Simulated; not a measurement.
By single points with PBE0-D3(BJ)/def2-SVP this is an excited spin state. This state lies 0.48 eV above the broken-symmetry singlet at the restricted geometry.

# bisanthene `c1cc2cc3cccc4c5cccc6cc7cccc8c(c1)c2c(c34)c(c78)c65` (charge 0, multiplicity 3)

Level of theory: PBE0-D3(BJ)/def2-SVP // PBE-D3(BJ)/def2-SVP.

```yaml
highest_occupied_spin_orbital: -4.37 eV
dipole_moment: 0.00 D
total_energy: -1073.5452 Ha
cost: around 4 core-minutes (rough)
```

```xyz
42

C     -3.6845    -2.8843    -0.0050
C     -2.4709    -3.5781    -0.0050
C     -1.2382    -2.8734    -0.0036
C      0.0021    -3.5565    -0.0034
C      1.2415    -2.8720    -0.0016
C      2.4751    -3.5753    -0.0013
C      3.6879    -2.8801     0.0007
C      3.7028    -1.4815     0.0023
C      2.4955    -0.7268     0.0019
C      2.4946     0.7297     0.0033
C      3.7010     1.4858     0.0054
C      3.6845     2.8843     0.0065
C      2.4709     3.5781     0.0055
C      1.2382     2.8734     0.0035
C     -0.0021     3.5565     0.0025
C     -1.2415     2.8720     0.0007
C     -2.4751     3.5753    -0.0003
C     -3.6879     2.8801    -0.0017
C     -3.7027     1.4815    -0.0023
C     -2.4955     0.7268    -0.0016
C     -2.4946    -0.7297    -0.0025
C     -3.7010    -1.4858    -0.0037
C     -1.2482    -1.4283    -0.0022
C      0.0004    -0.7129    -0.0006
C      1.2499    -1.4268    -0.0001
C     -0.0004     0.7129     0.0007
C     -1.2499     1.4268     0.0000
C      1.2482     1.4283     0.0025
H     -4.6349    -3.4393    -0.0060
H     -2.4536    -4.6788    -0.0061
H      0.0027    -4.6578    -0.0046
H      2.4590    -4.6759    -0.0026
H      4.6389    -3.4339     0.0011
H      4.6706    -0.9640     0.0039
H      4.6695     0.9694     0.0061
H      4.6349     3.4393     0.0079
H      2.4536     4.6788     0.0063
H     -0.0027     4.6578     0.0031
H     -2.4590     4.6759     0.0002
H     -4.6389     3.4339    -0.0026
H     -4.6706     0.9640    -0.0035
H     -4.6695    -0.9694    -0.0037
```
Charge 0, spin multiplicity 3.
